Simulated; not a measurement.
Values are calculated unless marked as measured or tabulated.
Species: No. Configuration: [Rn] 5f14 7s1 7p1 (not the ground configuration).

Code: a radial shooting solver on a logarithmic mesh with Libxc functionals. Model: Dirac Kohn-Sham, BLYP, spin-unpolarised, spherical densities, finite nucleus; open shells fill j = l - 1/2 first; Fermi nuclear charge, rms radius 5.9 fm (estimated from 0.836 A^(1/3) + 0.57 fm).

Energy parts (eV):
total: -1000320.32
kinetic: 1306529.17
electron-nucleus: -2658584.04
Hartree: 367646.15
exchange-correlation: -15911.61

Orbitals (lengths in bohr, moments of r in powers of bohr):
\begin{tabular}{lrrr}
orbital & occ. & eigenvalue (eV) & <1/r> \\ \hline
1s1/2 & 2 & -149479.9 & 149.4 \\
2s1/2 & 2 & -29079.10 & 38.79 \\
2p1/2 & 2 & -28194.34 & 38.92 \\
2p3/2 & 4 & -21706.85 & 25.71 \\
3s1/2 & 2 & -7569.868 & 13.91 \\
3p1/2 & 2 & -7152.743 & 13.85 \\
3p3/2 & 4 & -5618.195 & 10.34 \\
3d3/2 & 4 & -4962.155 & 10.24 \\
3d5/2 & 6 & -4672.043 & 9.623 \\
4s1/2 & 2 & -2036.118 & 5.964 \\
4p1/2 & 2 & -1839.689 & 5.863 \\
4p3/2 & 4 & -1419.433 & 4.662 \\
4d3/2 & 4 & -1109.938 & 4.491 \\
4d5/2 & 6 & -1036.234 & 4.271 \\
4f5/2 & 6 & -628.3213 & 4.038 \\
4f7/2 & 8 & -607.6047 & 3.956 \\
5s1/2 & 2 & -470.4681 & 2.719 \\
5p1/2 & 2 & -388.0146 & 2.609 \\
5p3/2 & 4 & -277.2175 & 2.144 \\
5d3/2 & 4 & -156.7056 & 1.924 \\
5d5/2 & 6 & -140.4571 & 1.833 \\
6s1/2 & 2 & -64.4604 & 1.120 \\
6p1/2 & 2 & -39.8287 & 0.9913 \\
6p3/2 & 4 & -23.3560 & 0.7807 \\
5f5/2 & 6 & -8.1262 & 1.302 \\
5f7/2 & 8 & -5.7932 & 1.253 \\
7s1/2 & 1 & -4.9176 & 0.3446 \\
7p1/2 & 1 & -1.8060 & 0.2467 \\
7p3/2 & 0 & -1.0822 & 0.1935 \\
\end{tabular}

The highest occupied level is 7p1/2 at -1.806 eV. Summed over all electrons, <r^2> = 97.58 bohr^2, which gives a Langevin (diamagnetic) susceptibility term of -77.3 x 10^-6 cm^3/mol.

The run behind this took 0.33 s of wall time on one thread (processor not recorded).
